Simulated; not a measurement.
Species: Md87+. Configuration: [Ne] 3s2 3p2 (the NIST ground configuration).

Method: Dirac Kohn-Sham, PBE, spin-unpolarised, spherical densities, point nucleus; open shells are shared between the two j in proportion to 2j + 1; computed with a radial shooting solver on a logarithmic mesh with Libxc functionals.

Energy parts (eV):
part                       energy
total                  -677315.29
kinetic                 954201.94
electron-nucleus      -1671556.18
Hartree                  46793.00
exchange-correlation     -6754.04

Orbitals (lengths in bohr, moments of r in powers of bohr):
orbital	occ.	eigenvalue (eV)	<1/r>	<r>
1s1/2	2	-155285.2	148.2	0.01176
2s1/2	2	-36962.76	38.70	0.04804
2p1/2	2	-36128.75	38.41	0.03833
2p3/2	4	-29815.87	25.73	0.04954
3s1/2	2	-14843.92	14.91	0.1193
3p1/2	0.666667	-14546.37	14.76	0.1105
3p3/2	1.33333	-12807.99	11.23	0.1274
3d3/2	0	-12481.56	11.07	0.1078
3d5/2	0	-12122.74	10.44	0.1127
4s1/2	0	-7858.312	7.623	0.2253

The highest occupied level is 3p3/2 at -12808.0 eV. Summed over all electrons, <r^2> = 0.08929 bohr^2, which gives a Langevin (diamagnetic) susceptibility term of -0.0707 x 10^-6 cm^3/mol.

The calculation behind this took 0.06 s (wall time) on one thread (processor not recorded).
